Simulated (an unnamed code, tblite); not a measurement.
Cost and result up the ladder for C6H9Br3MnN3⁻ (relaxed from a model of mer-[MnBr3(NCMe)3]-, whose bonding it doesn't keep) (22 atoms). Charge -1, multiplicity 6. Geometry: PBE-D4/def2-SVP.

```xyz
22

Mn   -0.735    1.016   -1.005
Br    1.483    0.845    0.141
Br   -2.779    0.574    0.253
Br   -0.521    0.078   -3.291
N    -0.440   -0.272    5.559
C    -0.453   -0.491    4.407
C    -0.468   -0.766    2.980
H     0.381   -0.267    2.464
H    -1.395   -0.381    2.503
H    -0.401   -1.858    2.795
N    -0.548    3.260   -1.579
C     0.465    3.228   -2.175
C     1.710    3.031   -2.888
H     1.534    2.211   -3.618
H     2.468    2.684   -2.154
H     2.048    3.954   -3.400
N    -0.222   -4.443    1.213
C    -0.315   -3.559    0.448
C    -0.430   -2.445   -0.478
H     0.421   -1.740   -0.351
H    -1.366   -1.874   -0.291
H    -0.438   -2.784   -1.533
```

The unnamed code on 2 threads of AMD EPYC 7R13 on a shared host and a share (18 GiB) of an NVIDIA H100 80GB HBM3; xTB runs through tblite. Times are rough, summed over both states, and most runs start from the orbitals of an earlier one. No level here is sound enough to serve as a yardstick. The other state is a quartet at its own geometry, which has other bonds, so the gap mixes isomer and spin.

The 6-31G sets use Cartesian d functions. The xTB rows come from tblite. B3LYP takes the VWN-RPA correlation. Correlated methods freeze 41 core orbitals; core or outer-core shells of Mn, Br are correlated, in sets that lack core-valence functions. Single mean-field runs in def2-TZVP are fitted with def2-universal-jkfit. In the sextet geometry the species has come apart into loosely held pieces. In the quartet geometry the species has come apart into loosely held pieces. The name describes the sextet; other states may take another shape.

Run but left out: HF/6-31G, HF/def2-TZVP, PBE0-D4/def2-TZVP, CAM-B3LYP-D4/def2-TZVP, MP2/def2-TZVP (quartet: ⟨S²⟩ 4.07 to 5.03, where a pure state has 3.75).

Correlated methods converge slowly with the basis.

xTB has no spin-polarisation term.

```csv
level,functions,quartet − sextet (eV),remarks
B3LYP-D4/6-31G,215,1.83,spin-contaminated (⟨S²⟩ 4.05) (quartet)
LDA (SPW92)/def2-TZVP,522,0.49,spin-contaminated (⟨S²⟩ 3.88) (quartet)
RPA@PBE/def2-TZVP,522,1.79,spin-contaminated (⟨S²⟩ 3.88) (quartet)
GFN1-xTB,90,-0.99,–
r2SCAN-D4/def2-TZVP,522,1.46,spin-contaminated (⟨S²⟩ 4.00) (quartet)
PBE-D4/def2-TZVP,522,0.86,spin-contaminated (⟨S²⟩ 3.88) (quartet)
GFN2-xTB,81,-0.59,–
ωB97X-V/def2-TZVP,522,2.22,spin-contaminated (⟨S²⟩ 4.04) (quartet)
```

Estimate how long each takes.

B3LYP-D4/6-31G 14 s; r2SCAN-D4/def2-TZVP 14 s; PBE-D4/def2-TZVP 16 s; RPA@PBE/def2-TZVP 29 s; LDA (SPW92)/def2-TZVP 35 s; ωB97X-V/def2-TZVP 40 s. On shared hardware such times vary by a factor of up to 3.
